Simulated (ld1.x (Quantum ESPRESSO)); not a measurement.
## Plane-wave convergence, TM potential for Zn (Z = 30)

| Item | Value |
| --- | --- |
| Element | zinc (Zn) |
| Generator | ld1.x (Quantum ESPRESSO) 7.5 |
| Type | norm-conserving Troullier–Martins (Kleinman–Bylander form) |
| Functional | PBEsol |
| Relativity | scalar-relativistic |
| Frozen core | [Ar] |
| Valence charge | 12 |
| Reference configuration | 3d10 4s1.75 4p0 (charge +0.25) |
| Partial waves | 4s (bound): rc 1.75 bohr; 4p (bound, empty): rc 2.05 bohr; 3d (bound): rc 1.50 bohr |
| Local potential | the d channel |
| Core correction | a·sin(br)/r model core, default radius (core density twice the valence density) |

The pseudo-atom Hamiltonian at the reference potential is diagonalised in spherical Bessel functions j_l(qr) that vanish at 20 bohr, with q² up to the cutoff. All-electron valence levels (Ry): 4s -0.5797, 4p -0.1895, 3d -0.9124.

Q: How do the lowest levels (Ry) of each channel move with the cutoff, and are there ghosts?

A:

| cutoff (Ry) | s #1 | s #2 | p #1 | p #2 | d #1 | f #1 | Σ f·Δε (mRy) |
| --- | --- | --- | --- | --- | --- | --- | --- |
| 8 | -0.5706 | -0.0503 | -0.1885 | 0.0041 | 0.0201 | 0.0771 | 9341.2 |
| 15 | -3.3177 | -0.5729 | -0.1895 | 0.0040 | 0.0198 | 0.0771 | 9334.9 |
| 21 | -7.6515 | -0.5770 | -0.1895 | 0.0040 | 0.0196 | 0.0771 | 9325.5 |
| 35 | -12.8972 | -0.5796 | -1.2608 | -0.1895 | 0.0183 | 0.0771 | 9307.9 |
| 45 | -14.7243 | -0.5796 | -2.6179 | -0.1895 | 0.0075 | 0.0771 | 9199.9 |
| 60 | -15.9017 | -0.5797 | -3.7864 | -0.1895 | -0.4402 | 0.0771 | 4722.8 |
| 90 | -16.2398 | -0.5797 | -4.6475 | -0.1895 | -0.8695 | 0.0771 | 429.6 |
| 110 | -16.2435 | -0.5797 | -4.7075 | -0.1895 | -0.9063 | 0.0771 | 61.2 |
| 160 | -16.2465 | -0.5797 | -4.7100 | -0.1895 | -0.9120 | 0.0771 | 4.3 |
| 200 | -16.2474 | -0.5797 | -4.7107 | -0.1895 | -0.9123 | 0.0771 | 1.9 |
| 300 | -16.2477 | -0.5797 | -4.7111 | -0.1895 | -0.9125 | 0.0771 | 0.0 |
| 400 | -16.2477 | -0.5797 | -4.7111 | -0.1895 | -0.9125 | 0.0771 | 0.0 |

Result: ghost states, extra bound levels that the all-electron valence spectrum of the same l lacks: s at -221.1 eV, p at -64.1 eV (a true bound ghost makes a file unfit for plane-wave use); 10 mRy is reached at 140 Ry and 1 mRy at 230 Ry.

1 of 7 tests not solved or not reliable.

Time and hardware: the run behind this needed 1.4 s of wall time on one thread (processor not recorded).
